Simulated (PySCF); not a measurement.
Compound: Mo(NCS)4, C4MoN4S4 (triplet state).
Bonds: Mo1–N2, Mo1–N5, Mo1–N8, Mo1–N11, N2–C3, C3–S4, N5–C6, C6–S7, N8–C9, C9–S10, N11–C12, C12–S13.

Computed with PBE0-D3(BJ)/def2-SVP geometry optimisation, gas phase, def2 core potentials past Kr in PySCF.

**Question.** List the bond lengths and angles at this level.

**Answer.** 
```json
{"bond": "Mo1–N2 and 3 like bonds", "length (Å)": "1.910"}
{"bond": "N2–C3 and 3 like bonds", "length (Å)": "1.206"}
{"bond": "C3–S4 and 3 like bonds", "length (Å)": "1.569"}
```

Bonds in one row agree within 0.01 Å and their mean is given. A selection of angles:
```json
{"angle": "N2–Mo1–N5", "degrees": "109.1"}
{"angle": "Mo1–N2–C3", "degrees": "179.4"}
{"angle": "N2–C3–S4", "degrees": "179.8"}
```

All 4 Mo–N bonds measure 1.910 to 1.911 Å. All 4 C–S bonds measure 1.569 Å. All 4 C–N bonds measure 1.206 Å. Mo1 (molybdenum bonded to 4 N) is tetrahedral (angles from 109.0° to 109.9°).

Whether it is a minimum is left open (no frequencies). ⟨S²⟩ = 2.020 (exact for a triplet: 2.00).

Hardware: Intel Xeon at 2.50 GHz, one thread, no GPU, shared host with 64 logical CPUs at a one-minute load of 62. Cost: 33 min wall, 1.6 GiB resident at most. That covers the optimisation of the geometry.
